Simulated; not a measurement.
Reactions of `O[SiH](O)[SiH2]F`.

Program: an electronic-structure code. Geometries: PBE0-D4/def2-TZVP. ΔE: electronic, gas phase. CCSD(T)/CBS is the MP2 limit (def2-TZVPP, def2-QZVPP) plus CCSD(T) − MP2 in def2-TZVPP, frozen cores. This one scheme is used for every species, atoms too. For atomizations the MP2-based limit and the directly extrapolated one differ by several kJ/mol either way, and by 10 to 25 for some Ge, Se and Sn compounds, so smaller differences from it don't rank the levels. DFT in def2-TZVPP. B3LYP here is the variant with VWN-RPA as its local correlation; programs differ in this. Open shells (•) are unrestricted, without spin–orbit coupling. Spin–orbit coupling would lower the free atoms: a little for F, O, Si. def2 core potentials past Kr. For Ge, I outer-core shells are correlated without core-valence functions, so the limit isn't a true one: a few kJ/mol of doubt a bond, and 10 to 20 or more in all where bonds break to atoms. Scalar relativity is left out up to krypton. Each species was taken in one conformer, which may not be the lowest.

```json
{"reaction": "`O[SiH](O)[SiH2]F` → F• + 5 H• + 2 O• + 2 Si•", "B2PLYP (kJ/mol)": "3586", "ωB97X-V (kJ/mol)": "3649", "B3LYP-D4 (kJ/mol)": "3611", "CCSD(T)/CBS(def2) (kJ/mol)": "3658"}
{"reaction": "`O[SiH](O)[SiH2]F` + `C[SiH2][SiH2]O` → `O[SiH2][SiH2]F` + `C[SiH](O)[SiH2]O`", "B2PLYP (kJ/mol)": "21", "ωB97X-V (kJ/mol)": "20", "B3LYP-D4 (kJ/mol)": "20", "CCSD(T)/CBS(def2) (kJ/mol)": "20"}
{"reaction": "`O[SiH](O)[SiH2]F` + `C=CO[Si](O)(O)O` → `O[Si](O)(O)O[SiH2]F` + `C=C[SiH](O)O`", "B2PLYP (kJ/mol)": "-227", "ωB97X-V (kJ/mol)": "-215", "B3LYP-D4 (kJ/mol)": "-215", "CCSD(T)/CBS(def2) (kJ/mol)": "-231"}
{"reaction": "`O[SiH](O)[SiH2]F` + NH₃ → `N[SiH2][SiH](O)O` + H–F", "B2PLYP (kJ/mol)": "85", "ωB97X-V (kJ/mol)": "81", "B3LYP-D4 (kJ/mol)": "81", "CCSD(T)/CBS(def2) (kJ/mol)": "77"}
{"reaction": "`O[SiH](O)[SiH2]F` + `C=[CH][GeH3]` → `C=C[SiH2][SiH](O)O` + `[F][GeH3]`", "B2PLYP (kJ/mol)": "54", "ωB97X-V (kJ/mol)": "49", "B3LYP-D4 (kJ/mol)": "50", "CCSD(T)/CBS(def2) (kJ/mol)": "58"}
{"reaction": "`O[SiH](O)[SiH2]F` → `O[SiH2]O[SiH2]F`", "B2PLYP (kJ/mol)": "-153", "ωB97X-V (kJ/mol)": "-144", "B3LYP-D4 (kJ/mol)": "-146", "CCSD(T)/CBS(def2) (kJ/mol)": "-151"}
{"reaction": "`O[SiH](O)[SiH2]F` + HI → `O[SiH](I)[SiH2]F` + H₂O", "B2PLYP (kJ/mol)": "16", "ωB97X-V (kJ/mol)": "14", "B3LYP-D4 (kJ/mol)": "12", "CCSD(T)/CBS(def2) (kJ/mol)": "4"}
{"reaction": "`O[SiH](O)[SiH2]F` + `OCO[SiH3]` → `OC[SiH2]F` + `O[SiH](O)O[SiH3]`", "B2PLYP (kJ/mol)": "-199", "ωB97X-V (kJ/mol)": "-190", "B3LYP-D4 (kJ/mol)": "-193", "CCSD(T)/CBS(def2) (kJ/mol)": "-203"}
{"reaction": "`O[SiH](O)[SiH2]F` + H₂O → `O[SiH2][SiH](O)O` + H–F", "B2PLYP (kJ/mol)": "42", "ωB97X-V (kJ/mol)": "41", "B3LYP-D4 (kJ/mol)": "41", "CCSD(T)/CBS(def2) (kJ/mol)": "39"}
{"reaction": "`O[SiH](O)[SiH2]F` → `O[SiH2][SiH](O)F`", "B2PLYP (kJ/mol)": "-3", "ωB97X-V (kJ/mol)": "-3", "B3LYP-D4 (kJ/mol)": "-3", "CCSD(T)/CBS(def2) (kJ/mol)": "-3"}
```

Largest T1 diagnostic: 0.013, for `C=C[SiH2][SiH](O)O`.

Wall-clock times of runs on species here (2 to 14 atoms): CCSD(T)/def2-QZVPP single point (5 runs), 0.75 to 28 s each on 2 threads, plus one NVIDIA H100 GPU for one of the runs; PBE0-D4/def2-TZVPP single point (22 runs), 0.15 to 20 s each on 2 to 4 threads, plus one NVIDIA H100 GPU for 3 of the runs; wB97X-V/def2-TZVPP single point (22 runs), 0.4 to 14 s each on 2 to 4 threads, plus one NVIDIA H100 GPU for 3 of the runs; MP2/def2-QZVPP single point (17 runs), 5.5 to 27 s each on 2 to 4 threads, plus one NVIDIA H100 GPU for 3 of the runs; CCSD(T)/def2-TZVPP single point (22 runs), 0.25 s to 4.4 min each on 2 to 4 threads, plus one NVIDIA H100 GPU for 4 of the runs; PBE0-D4/def2-TZVP vibrational analysis (16 runs), 0.8 s to 2.9 min each on 2 to 4 threads. They ran on various AMD EPYC, Arm Neoverse and Intel Xeon processors (where recorded). Some hosts and some GPUs were shared with other jobs. The program was a development build.
